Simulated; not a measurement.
Minus the highest occupied eigenvalue as an estimate of the ionisation energy, Xe20+ to Xe39+. The LB94 potential has the -1/r tail that LDA and GGA lack but no energy functional. All-electron calculation, scalar-relativistic Kohn-Sham, LB94 model potential, spin-polarised, spherical densities, finite nucleus; open shells are filled with parallel spins first (spin-orbit coupling, left out, can overturn this in heavy ions); Fermi nuclear charge, rms radius 4.7859 fm. Program: a radial shooting solver on a logarithmic mesh with Libxc functionals.

| species | configuration | HOMO | -e(HOMO) (eV) | <r> (bohr) | IE, NIST (eV) | kind |
|---|---|---|---|---|---|---|
| Xe20+ | [Ar] 3d10 4s2 4p4 | 4p down | 622.87 | 0.671 | 616 | theory |
| Xe21+ | [Ar] 3d10 4s2 4p3 | 4p up | 659.99 | 0.667 | 650 | theory |
| Xe22+ | [Ar] 3d10 4s2 4p2 | 4p up | 694.66 | 0.659 | 700 | theory |
| Xe23+ | [Ar] 3d10 4s2 4p1 | 4p up | 729.90 | 0.652 | 736 | theory |
| Xe24+ | [Ar] 3d10 4s2 | 4s | 830.75 | 0.627 | 818 | theory |
| Xe25+ | [Ar] 3d10 4s1 | 4s up | 868.82 | 0.622 | 857.0 | semi-emp. |
| Xe26+ | [Ar] 3d10 | 3d | 1489.1 | 0.272 | 1493 | theory |
| Xe27+ | [Ar] 3d9 | 3d down | 1569.1 | 0.269 | 1571 | theory |
| Xe28+ | [Ar] 3d8 | 3d down | 1650.5 | 0.266 | 1653 | theory |
| Xe29+ | [Ar] 3d7 | 3d down | 1733.2 | 0.262 | 1742 | theory |
| Xe30+ | [Ar] 3d6 | 3d down | 1817.1 | 0.259 | 1826 | theory |
| Xe31+ | [Ar] 3d5 | 3d up | 1920.5 | 0.256 | 1919 | theory |
| Xe32+ | [Ar] 3d4 | 3d up | 2008.6 | 0.253 | 2023 | theory |
| Xe33+ | [Ar] 3d3 | 3d up | 2098.1 | 0.250 | 2113 | theory |
| Xe34+ | [Ar] 3d2 | 3d up | 2188.8 | 0.247 | 2209 | theory |
| Xe35+ | [Ar] 3d1 | 3d up | 2280.7 | 0.244 | 2300 | theory |
| Xe36+ | [Ar] | 3p | 2576.1 | 0.274 | 2556 | theory |
| Xe37+ | [Ne] 3s2 3p5 | 3p down | 2659.4 | 0.272 | 2637 | theory |
| Xe38+ | [Ne] 3s2 3p4 | 3p down | 2743.2 | 0.269 | 2726 | theory |
| Xe39+ | [Ne] 3s2 3p3 | 3p up | 2841.0 | 0.268 | 2811 | theory |

Reference values: NIST Atomic Spectra Database (exp. = measured, semi-emp. = semi-empirical, theory = theoretical value adopted there). Open shells are spherical and high-spin; term and fine-structure splittings are not resolved. Spin-orbit splitting is averaged out at the scalar-relativistic level.

Cost: 20 timed runs behind this needed 0.1 to 0.18 s of wall time each (median 0.13 s), on one thread (processor not recorded).
